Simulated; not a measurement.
Reactions of `CB(F)C=O`.

Calculated with an electronic-structure code (gas phase, PBE0-D4/def2-TZVP geometries, no zero-point term in ΔE). CCSD(T)/CBS is the MP2 limit (def2-TZVPP, def2-QZVPP) plus CCSD(T) − MP2 in def2-TZVPP, frozen cores. This one scheme is used for every species. Elements past krypton have def2 core potentials. For In outer-core shells are correlated without core-valence functions, which leaves a few kJ/mol of doubt a bond. Each species was taken in one conformer, which may not be the lowest.

```csv
reaction,CCSD(T)/CBS(def2) (kcal/mol)
`CB(F)C=O` + `CCO` → `CCOB(C)F` + `C=O`,-39.5
`CB(F)C=O` + `F[CH2][AlH][F]` → `O=CB(F)F` + `[CH3][AlH][CH2]F`,?
`CB(F)C=O` + `C[O][Al]([CH3])[OH]` → `CB(C)C=O` + `C[O][Al]([OH])[F]`,-11.9
`CB(F)C=O` + `CO[SiH2][SiH3]` → `O=CB(F)[SiH3]` + `CO[SiH2]C`,5.7
`CB(F)C=O` + `C[B-]1(O)OC(C(F)(F)F)=CC(C(F)(F)F)=[O+]1` → `C[B-]1(F)OC(C(F)(F)F)=CC(C(F)(F)F)=[O+]1` + `CB(O)C=O`,?
`CB(F)C=O` + CH₃OH → `COB(C)F` + `C=O`,-37.7
`CB(F)C=O` + `O[SiH2][SiH2]Cl` → `CO[SiH2][SiH2]Cl` + `O=CBF`,25.9
`CB(F)C=O` + `C=CN[SiH3]` → `C=CN([SiH3])C=O` + `CBF`,-13.6
`CB(F)C=O` + `[OH][InH2]` → `CB(O)F` + `O=[CH][InH2]`,-20.9
`CB(F)C=O` + `CC(O)(O)F` → `COC(C)(O)F` + `O=CBF`,?
```

Q: Fill in the missing values. (An estimate is asked.)

A: The calculation gave: `CB(F)C=O` + `F[CH2][AlH][F]` → `O=CB(F)F` + `[CH3][AlH][CH2]F`: +11.4 kcal/mol; `CB(F)C=O` + `C[B-]1(O)OC(C(F)(F)F)=CC(C(F)(F)F)=[O+]1` → `C[B-]1(F)OC(C(F)(F)F)=CC(C(F)(F)F)=[O+]1` + `CB(O)C=O`: -15.0 kcal/mol; `CB(F)C=O` + `CC(O)(O)F` → `COC(C)(O)F` + `O=CBF`: +25.3 kcal/mol.

Largest T1 diagnostic: 0.017, for `O=[CH][InH2]`.

Wall times of runs on species here (4 to 21 atoms): PBE0-D4/def2-TZVPP single point (29 runs), 0.35 to 8 s each on 2 to 11 threads, plus one NVIDIA H100 GPU for 4 of the runs; PBE0-D4/def2-TZVP vibrational analysis (23 runs), 4 s to 4.7 min each on 2 to 4 threads, plus one NVIDIA H100 GPU for one of the runs. They ran on various AMD EPYC, Arm Neoverse and Intel Xeon processors (where recorded). Some hosts and some GPUs were shared, so the times are rough. The program was a development build.
